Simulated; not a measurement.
All-electron atom: the promethium ion Pm54+ in [He] 2s2 2p3.

Method: scalar-relativistic Kohn-Sham, PBE, spin-polarised, spherical densities, point nucleus; open shells are filled with parallel spins first (spin-orbit coupling, left out, can overturn this in heavy ions); computed with a radial shooting solver on a logarithmic mesh with Libxc functionals.

Energy parts (eV):
| part | energy |
|---|---|
| total | -165411.51 |
| kinetic | 181080.06 |
| electron-nucleus | -353870.35 |
| Hartree | 9584.08 |
| exchange-correlation | -2205.29 |

Orbitals (lengths in bohr, moments of r in powers of bohr; r(max) is where P^2 peaks):
orbital  occ.  eigenvalue (eV)  <1/r>   r(max)      <r^2>
1s up       1        -50016.66  67.53  0.01478  0.0007280
1s down     1        -49973.73  67.58  0.01477  0.0007267
2s up       1        -11713.45  16.23  0.08199    0.01071
2s down     1        -11639.60  16.17  0.08214    0.01077
2p up       3        -11038.62  15.23  0.06564   0.008394
2p down     0        -10951.37  15.19  0.06581   0.008458
3s up       0        -4949.949  6.843   0.2142    0.05690
3s down     0        -4929.186  6.822   0.2148    0.05724
3p up       0        -4746.549  6.539   0.2047    0.05331
3p down     0        -4723.750  6.522   0.2054    0.05370
3d up       0        -4577.953  6.304   0.1588    0.03969
3d down     0        -4550.083  6.265   0.1599    0.04015

The highest occupied level is 2p up at -11038.6 eV. Summed over all electrons, <r^2> = 0.04812 bohr^2, which gives a Langevin (diamagnetic) susceptibility term of -0.0381 x 10^-6 cm^3/mol.

Cost: the calculation behind this took 0.1 s of wall time on one thread (processor not recorded).
